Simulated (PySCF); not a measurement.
FGeH7Si2, SMILES F[SiH2][SiH2][GeH3]. Heavy atoms are numbered as in [SiH2:1]([F:2])[SiH2:3][GeH3:4]. Hydrogens are named by the atom that carries them.

Geometry optimised at r2SCAN-D4/def2-SVP. This is a generated structure with no PubChem entry under its InChIKey; it may be hypothetical. The values are those of a single conformer.

The numbers are results of PBE/def2-TZVP (PySCF), not measurements.

ESP charges are fitted to the potential on shells at 1.4 to 2.0 van der Waals radii. Atomic charges (e), one atom of each kind:

| atom | Löwdin | Mulliken | ESP fit | meta-Löwdin |
|---|---|---|---|---|
| Si1 (SiH2) | 0.06 | 0.38 | 0.35 | 0.68 |
| F2 | -0.01 | -0.29 | -0.23 | -0.48 |
| Si3 (SiH2) | -0.02 | -0.05 | 0.02 | 0.08 |
| Ge4 (GeH3) | 0.20 | -0.01 | 0.01 | 0.07 |
| H on Si1 | -0.03 | -0.03 | -0.06 | -0.09 |
| H on Si3 | -0.01 | 0.00 | -0.01 | -0.04 |
| H on Ge4 | -0.05 | 0.01 | -0.01 | -0.03 |
